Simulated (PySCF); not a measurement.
Species: C₆H₅F₅O.
SMILES with atom numbers: `[O:1]=[C:2]([F:3])[C@:4]1([F:5])[CH2:6][C@@H:7]([C:8]([F:9])([F:10])[F:11])[CH2:12]1`

Probes without a nucleus sit at each ring's centroid and 1 Å off its mean plane on both sides; NICS is minus the shielding there, NICSzz its component along the normal. Level: GIAO PBE0/pcSseg-1 (PySCF, non-relativistic, gas phase) on the GFN2-xTB geometry, one conformer.

Ring bond lengths (Å), with Mayer bond orders in brackets: C4–C6 1.544 (0.97), C6–C7 1.539 (0.96), C7–C12 1.539 (0.96), C12–C4 1.545 (0.97).

Give the NICS values of each ring in ppm.

```csv
ring,type,NICS(0),"NICS(1), two faces","NICS(1)zz, two faces",rms pucker (Å),"centre to ring atoms, mean (Å)"
C4–C6–C7–C12,4-membered carbocycle; formal bonds all single,-1.8,-0.7 / -2.0,4.2 / -4.5,0.07,1.09
```

What do they say, and how far can they be read as aromaticity?

- C4–C6–C7–C12: mean NICS(1)zz -0.2 ppm, near zero. C4, C6, C7, C12 have four or more neighbours, and the NICS criterion for π rings isn't applied. The two faces differ by 8.7 ppm, so no symmetry operation interchanges them.

What field does 9.4 T along the ring normal induce along that normal at the second NICS(1) probe listed for ring C4–C6–C7–C12, 1 Å off the ring?

NICSzz × B0 = -4.5 ppm × 9.4 T = -42 μT, against the applied field.

Conformer computed: `[O:1]=[C:2]([F:3])[C@:4]1([F:5])[CH2:6][C@@H:7]([C:8]([F:9])([F:10])[F:11])[CH2:12]1`: O1–C2–C4–F5 0°, C6–C7–C8–F9 52°.

Cost: the PBE0/pcSseg-1 NMR shielding run behind this (17 atoms in its input) took 2.1 min of wall time on one thread (processor not recorded).
